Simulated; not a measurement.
# One elementary step

Start structure (Si$_{2}$H$_{6}$ClOF$_{3}$, closed shell), relaxed at PBE0-D4/def2-TZVP:

```xyz
13
angstrom
Si -1.1654 0.5929 -0.7747
Si 0.2683 -0.6685 -2.1157
F -0.7445 2.1033 -0.5933
F -2.6340 0.6054 -1.3684
F -1.3367 -0.0000 0.7010
H 1.4586 0.2814 1.7270
Cl 2.1636 0.4035 0.6115
H 0.4656 -0.6952 3.5039
O 0.3793 0.1154 2.9955
H 0.6862 -1.8810 -1.3740
H -0.5115 -1.0642 -3.3180
H 1.4302 0.1555 -2.5182
H -0.4597 0.0516 2.5235
```

The step: Si₂H₃F₃ ([F][Si]([F])([F])[SiH3]) + HCl + H₂O → SiClF₃ ([F][Si]([F])([F])[Cl]) + SiH₄ + H₂O; bonds formed: Si1–Cl7, Si2–H8, H6–O9; bonds broken: Si1–Si2, H6–Cl7, H8–O9. Computed with an electronic-structure code (basis: def2-TZVPP and def2-QZVPP); correlated methods freeze the cores. Extrapolation: Hartree–Fock as exp(−7.88 √X), correlation as X^−2.97. Energies below are by CCSD(T) at an estimated basis limit (MP2 extrapolated from triple and quadruple zeta, plus CCSD(T) − MP2 in triple zeta).

Problem. What are the electronic barrier and the energy of the step, from the start structure to the end structure? (To be estimated.)

Solution. The calculation gives: Barrier 44.23 kcal/mol; step energy -18.71 kcal/mol (downhill); reverse barrier, their difference, 62.94 kcal/mol. Barrier and step energy count from the start structure, the reverse barrier from the end structure.

The saddle point: One imaginary mode of 877i cm⁻¹.
```json
{"pair": "Si1–Cl7", "start (Å)": "3.61", "saddle (Å)": "2.26", "end (Å)": "2.01"}
{"pair": "Si2–H8", "start (Å)": "5.62", "saddle (Å)": "1.90", "end (Å)": "1.49"}
{"pair": "H6–O9", "start (Å)": "1.67", "saddle (Å)": "1.00", "end (Å)": "0.96"}
{"pair": "Si1–Si2", "start (Å)": "2.33", "saddle (Å)": "2.49", "end (Å)": "4.48"}
{"pair": "H6–Cl7", "start (Å)": "1.33", "saddle (Å)": "2.05", "end (Å)": "3.47"}
{"pair": "H8–O9", "start (Å)": "0.96", "saddle (Å)": "1.22", "end (Å)": "2.96"}
```

Zero-point energy (harmonic, PBE0-D4): ZPE is 42.65 kcal/mol at the start and 42.38 kcal/mol at the saddle, so the barrier goes from 44.23 to 43.97 kcal/mol.

T1 diagnostic: at most 0.013.

Labels in which every atom is bracketed show which atoms are joined, not bond orders.

For scale, one of the runs: CCSD(T)/def2-TZVPP, 334 basis functions, launched by `dft run in.yaml --threads 2 --pin off --events-out ev --progress --plain --max-ram 32768MiB --backend cuda --devices 0, --max-vram 18GiB`. Time: 33 s of wall clock on 2 CPU threads of an AMD EPYC 7R13 and a share of one NVIDIA H100; the host was shared. Peak host memory: 0.8 GiB.
